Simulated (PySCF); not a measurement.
Record of a relaxation.

Species: benzylamine, C7H9N.
Atom-mapped SMILES: `[NH2:1][CH2:2][c:3]1[cH:4][cH:5][cH:6][cH:7][cH:8]1` (hydrogens: H9, H10 on N1; H11, H12 on C2; H13 on C4; H14 on C5; H15 on C6; H16 on C7; H17 on C8)

Method: PBE0-D3(BJ)/def2-SVP geometry optimisation, gas phase in PySCF; density fitting, grid level 2; the optimiser is geomeTRIC in internal coordinates, started from a GFN2-xTB structure. The frame can shift and turn from step to step; on so coarse a grid that alone can change the energy by a few meV, and forces under 0.02 eV/Å are noise.

Step 0: E = -8879.0590 eV, largest atomic force 0.806 eV/Å
```
atom  x, y, z in Å  |  force x, y, z in eV/Å
N1      2.642   -0.253    0.492    0.209   0.373  -0.085
C2      1.762    0.810    0.018    0.043  -0.765   0.250
C3      0.316    0.384   -0.073    0.512   0.305  -0.014
C4     -0.173   -0.211   -1.229   -0.035   0.033   0.015
C5     -1.478   -0.668   -1.289   -0.016  -0.058  -0.062
C6     -2.309   -0.539   -0.190   -0.091  -0.026  -0.004
C7     -1.830    0.046    0.969   -0.036  -0.018   0.078
C8     -0.525    0.502    1.027   -0.027   0.016  -0.040
H9      2.585   -1.052   -0.132   -0.064  -0.150   0.018
H10     2.342   -0.565    1.411   -0.067  -0.140   0.053
H11     2.127    1.122   -0.964    0.031   0.224  -0.225
H12     1.865    1.651    0.709   -0.011   0.314   0.057
H13     0.473   -0.311   -2.091    0.282  -0.026  -0.381
H14    -1.846   -1.124   -2.196   -0.170  -0.192  -0.393
H15    -3.330   -0.891   -0.237   -0.437  -0.156  -0.020
H16    -2.474    0.149    1.830   -0.285   0.049   0.365
H17    -0.155    0.961    1.934    0.162   0.216   0.387
```

Step 1: E = -8879.1039 eV, largest atomic force 0.169 eV/Å
```
atom  x, y, z in Å  |  force x, y, z in eV/Å
N1      2.756   -0.138    0.461    0.001  -0.091   0.029
C2      1.843    0.890   -0.008    0.025   0.160  -0.047
C3      0.393    0.477   -0.104   -0.021  -0.039   0.010
C4     -0.110   -0.111   -1.270    0.074  -0.011  -0.060
C5     -1.424   -0.568   -1.334   -0.034  -0.028  -0.062
C6     -2.263   -0.441   -0.229   -0.055  -0.023  -0.002
C7     -1.778    0.149    0.937   -0.051   0.009   0.055
C8     -0.464    0.604    0.995    0.052   0.030   0.073
H9      2.699   -0.952   -0.151   -0.002   0.029   0.016
H10     2.459   -0.468    1.378    0.005   0.015  -0.029
H11     2.189    1.234   -0.998   -0.015  -0.016   0.057
H12     1.929    1.761    0.666    0.001  -0.047  -0.039
H13     0.542   -0.208   -2.145   -0.022   0.003   0.028
H14    -1.799   -1.022   -2.256    0.012   0.014   0.024
H15    -3.295   -0.798   -0.277    0.026   0.012   0.000
H16    -2.433    0.260    1.807    0.019  -0.001  -0.024
H17    -0.091    1.072    1.913   -0.014  -0.016  -0.030
```

Step 2: E = -8879.1045 eV, largest atomic force 0.039 eV/Å
```
atom  x, y, z in Å  |  force x, y, z in eV/Å
N1      2.754   -0.138    0.459    0.017  -0.021   0.010
C2      1.843    0.893   -0.009   -0.010   0.037   0.000
C3      0.393    0.476   -0.102    0.009  -0.010  -0.010
C4     -0.107   -0.113   -1.270   -0.011   0.005   0.012
C5     -1.422   -0.569   -1.335    0.004   0.003   0.009
C6     -2.261   -0.441   -0.229   -0.014  -0.006   0.000
C7     -1.779    0.148    0.939    0.007  -0.002  -0.009
C8     -0.462    0.602    0.999    0.008   0.001  -0.012
H9      2.692   -0.951   -0.152   -0.002   0.003  -0.001
H10     2.454   -0.467    1.376   -0.002   0.003  -0.002
H11     2.188    1.236   -0.999   -0.002  -0.006   0.004
H12     1.930    1.763    0.663    0.001  -0.005   0.001
H13     0.546   -0.210   -2.143   -0.001   0.002   0.003
H14    -1.797   -1.022   -2.257   -0.002  -0.001   0.002
H15    -3.294   -0.795   -0.279   -0.002   0.001  -0.001
H16    -2.433    0.259    1.807   -0.001  -0.002  -0.002
H17    -0.090    1.069    1.916    0.000  -0.001  -0.003
```

Step 3: E = -8879.1044 eV, largest atomic force 0.051 eV/Å
```
atom  x, y, z in Å  |  force x, y, z in eV/Å
N1      2.754   -0.137    0.462    0.010   0.007  -0.002
C2      1.844    0.895   -0.008   -0.015  -0.019  -0.012
C3      0.395    0.475   -0.105   -0.015   0.004   0.011
C4     -0.108   -0.114   -1.271    0.003   0.006   0.006
C5     -1.424   -0.569   -1.335   -0.003  -0.003  -0.004
C6     -2.264   -0.442   -0.229    0.049   0.016   0.002
C7     -1.777    0.147    0.937   -0.008   0.000   0.011
C8     -0.460    0.600    0.996   -0.016  -0.007  -0.011
H9      2.693   -0.950   -0.150   -0.001  -0.005  -0.003
H10     2.451   -0.467    1.378   -0.003  -0.002   0.006
H11     2.192    1.238   -0.996    0.005   0.000  -0.011
H12     1.929    1.764    0.665   -0.004   0.004   0.008
H13     0.543   -0.211   -2.145    0.003  -0.002  -0.009
H14    -1.799   -1.021   -2.257    0.001  -0.003  -0.008
H15    -3.297   -0.795   -0.279   -0.001   0.000   0.000
H16    -2.430    0.259    1.806   -0.004   0.001   0.009
H17    -0.088    1.068    1.913   -0.001   0.003   0.008
```

Step 4: E = -8879.1045 eV, largest atomic force under 0.02 eV/Å
```
atom  x, y, z in Å  |  force x, y, z in eV/Å
N1      2.753   -0.138    0.462    0.004   0.001   0.000
C2      1.843    0.894   -0.008   -0.006   0.000  -0.004
C3      0.394    0.476   -0.104   -0.005   0.000   0.002
C4     -0.108   -0.113   -1.270    0.004   0.000  -0.004
C5     -1.423   -0.569   -1.336    0.003   0.004   0.006
C6     -2.262   -0.441   -0.229   -0.008  -0.003  -0.001
C7     -1.778    0.147    0.939    0.008  -0.001  -0.011
C8     -0.462    0.601    0.997    0.000   0.003   0.010
H9      2.692   -0.951   -0.150   -0.001  -0.001  -0.001
H10     2.451   -0.467    1.378   -0.001  -0.001   0.001
H11     2.191    1.237   -0.997    0.001  -0.001  -0.002
H12     1.929    1.763    0.665   -0.001   0.000   0.002
H13     0.544   -0.210   -2.145    0.001   0.000  -0.002
H14    -1.797   -1.022   -2.257    0.000   0.000   0.000
H15    -3.294   -0.795   -0.279   -0.002  -0.001  -0.001
H16    -2.432    0.259    1.807    0.000   0.000   0.000
H17    -0.089    1.069    1.914    0.001   0.001   0.003
```

**Question.** Summarise the path.

**Answer.** The energy falls by 4.40 kJ/mol from step 0 to step 4; nine tenths of that is first reached at step 1. It never rises by more than 0.2 meV. The largest force goes from 0.806 to under 0.02 eV/Å. Among the bonds C4–H13 changes most (a near tie, within 0.001 Å, with another), from 1.081 to 1.095 Å; the atoms move by 0.026 Å rms after alignment.

What follows is the cost of the whole optimisation. On one thread of an AMD EPYC 9R14, no GPU (shared host), this took 38 s and 0.75 GiB of memory at its peak.
